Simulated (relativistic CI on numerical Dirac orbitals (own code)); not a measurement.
## One change at a time: Rn2+

Base calculation: Dirac-Coulomb-Breit CI, separate exchange-only KLI orbitals for each configuration, QED by a radiative potential, valence Slater integrals scaled by 0.85, P86 correlation energy added to each configuration.

Configurations in the expansion (outside the closed core [Xe] 4f14 5d10): 6s2 6p4, 6s2 6p3 6d, 6s 6p5, 6s2 6p3 6f, 6s2 6p3 7s, 6p6, 6s2 6p3 7p, 6s 6p4 6d, 6s2 6p3 5f, 6s2 6p3 8s, 6s2 6p3 7d, 6s2 6p3 8p, 6s2 6p3 5g, 6s2 6p2 6d2, 6s2 6p 6d3, 6s2 6p 6d2 6f, 6s2 6p 6d2 7s, 6s2 6p 6d2 7p, 6s 6p2 6d3. Double excitations out of closed p, d and f shells are left out; levels of such configurations are missing from the list, as are those of other unlisted configurations, and high levels can miss mixing partners. These lack a partner that the ground configuration has and come out too high: 6s2 6p3 5f, 6s2 6p3 8s, 6s2 6p3 7d, 6s2 6p3 8p, 6s2 6p3 5g.

Variants: (1) no correlation estimate; (2) Slater integrals left unscaled; (3) configuration mixing switched off; (4) non-relativistic limit. Shifts of the energy above 6s2 6p4 3P_2, in cm⁻¹, for the lowest level and the first level of each name with at least 55 % of one term (blank where a level changes its place among those of its configuration and J or its character, or is not in the variant):

| Level | Base | Δ(1) | Δ(2) | Δ(3) | Δ(4) |
| --- | --- | --- | --- | --- | --- |
| 6s2 6p4 3P_2 | 0.0 | 0.0 | 0.0 | 0.0 | 0.0 |
| 6s2 6p4 3P_1 | 31770.7 | -18.8 | -573.9 | +676.3 | -31770.7 |
| 6s2 6p4 1D_2 | 37898.9 | -36.7 | +381.0 | +1427.5 | -29630.9 |
| 6s2 6p3 7p 3P_0 | 145455.4 | -5400.3 | +1925.9 | -3349.8 | -3833.9 |
| 6s2 6p3 7s 3D°_3 | 146396.0 | -4256.5 | +1494.6 | -3680.9 | -12108.6 |
| 6s2 6p3 6d 3F°_4 | 148453.9 | -3185.0 | +944.1 | -4417.3 |  |
| 6s2 6p3 6d 3G°_5 | 150467.1 | -3180.8 | +1148.3 | -4317.5 | -31555.4 |
| 6s2 6p3 6d 1G°_4 | 151104.5 | -3179.7 | +1494.9 | -4425.1 | -29566.1 |
| 6s2 6p3 7s 3P°_0 | 158032.2 | -4188.1 | +3221.0 | -5256.1 | -18237.6 |

Correlation outside the listed configurations is missing or only estimated: errors of thousands of cm⁻¹ between configurations and terms are usual at this charge. Rates and lifetimes follow the computed energies and can be off by large factors. The fine structure of a lone outer electron comes out too small, for d and f at times inverted, and misplaced configurations move strength between like terms.

Ionisation energy from the two ground configurations alone: base 28.68 eV; no correlation estimate 27.48 eV; Slater integrals left unscaled 28.67 eV. The NIST ASD value (semi-empirical) is 29.4 eV. The gap of more than 2 % comes from missing correlation, or from a tabulated value that is itself an estimate.

LS names give the leading component of a level, which can be under half, so a name can repeat, a term be missing and a line seem to break the LS rules.

Timing: 5 timed runs behind this needed 3.9 to 4.8 s of wall time each (median 4.8 s), on one thread of Intel Xeon Platinum 8259CL (Skylake/Cascade Lake). The hosts were shared with other jobs, which can slow a run.
